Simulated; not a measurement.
A geometry relaxed with B3LYP-D3(BJ)/def2-TZVP, charge 0, multiplicity 1:

```xyz
9

O      2.2137    -0.1687     0.3812
C      1.0000     0.4550     0.5186
C     -0.1308     0.0345    -0.0065
C     -1.5203     0.0129    -0.3289
O     -0.5618    -1.0137    -0.7857
H      2.1055    -0.9609    -0.1594
H      1.0478     1.3528     1.1147
H     -2.2454    -0.3506     0.3917
H     -1.9087     0.6388    -1.1256
```

Problem. Write the SMILES and the bond lengths and angles.

Solution. `O/C=C1/CO1`
Bond lengths (Å): O1–C2 1.371, O1–H6 0.965, C2–C3 1.316, C2–H7 1.079, C3–C4 1.427, C3–O5 1.375, C4–O5 1.477, C4–H8 1.085, C4–H9 1.085. Bond angles (°): C2–O1–H6 109.3, O1–C2–C3 125.1, O1–C2–H7 113.2, C3–C2–H7 121.6, C2–C3–C4 158.8, C2–C3–O5 137.6, C4–C3–O5 63.6, C3–C4–O5 56.5, C3–C4–H8 120.4, C3–C4–H9 120.4, O5–C4–H8 114.0, O5–C4–H9 114.0, H8–C4–H9 116.2, C3–O5–C4 59.9.
